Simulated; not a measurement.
`CC/C(F)=C\F` + `ClB(Cl)[SeH]` → `C[Se]B(Cl)Cl` + `C/C(F)=C\F`  (substitution at a C–C bond)

Computed with an electronic-structure code on PBE0-D4/def2-TZVP structures; ΔE is electronic, products minus reactants. CBS: MP2 limit from def2 TZ/QZ plus the TZ coupled-cluster correction, frozen cores. Double bonds are as drawn, so ΔE can hold a change between cis and trans. Functionals use def2-TZVPP. For Se outer-core shells are correlated without core-valence functions, which leaves a few kJ/mol of doubt a bond. Scalar relativity is left out up to krypton. Each species was taken in one conformer, which may not be the lowest.

```csv
level,ΔE (kcal/mol),difference from CCSD(T)/CBS
BHLYP-D4,-1.1,0.2
ωB97X-V,-0.8,0.5
ωB97M-V,-0.9,0.4
LC-ωPBE,-0.3,1.0
CCSD/def2-SVP,3.3,4.6
CCSD(T)/def2-TZVPP,-1.1,0.2
HF/def2-QZVPP,0.2,1.5
HF/CBS(def2),0.2,1.5
MP2/CBS(def2),-2.1,-0.8
CCSD/CBS(def2),-0.9,0.4
CCSD(T)/CBS,-1.3,0
```

Largest T1 diagnostic among the species: 0.012.

Leaving LDA and LC-ωPBE aside and taking each functional with its dispersion term where it has one, the values, not all of them listed here, spread over 1.7 kcal/mol, from BLYP-D4 to CAM-B3LYP-D4. LDA lies +1.3 kcal/mol from PBE without D4. From BLYP to BHLYP (50 % exact exchange), in def2-TZVPP and without D4, ΔE moves by +1.3 kcal/mol. In def2-TZVPP, CCSD(T) changes the Hartree–Fock value by −1.4 kcal/mol (the triples alone add −0.4 kcal/mol) and MP2 changes it by −2.2 kcal/mol.

CCSD(T)/CBS has its own doubt, a few kJ/mol and more with outer-core shells, so smaller differences from it don't rank the levels.

Wall-clock times of runs on species here (5 to 12 atoms): BLYP-D4/def2-TZVPP single point (4 runs), 1.8 to 2.3 s each; CAM-B3LYP-D4/def2-TZVPP single point (4 runs), 2.7 to 4 s each; wB97M-V/def2-TZVPP single point (4 runs), 8 to 14 s each; CCSD(T)/def2-TZVPP single point (4 runs), 65 s to 5.2 min each. They ran on 2 to 4 threads of Arm Neoverse V1 or Arm Neoverse V2 (where recorded). Some hosts were shared, and the program was a development build.
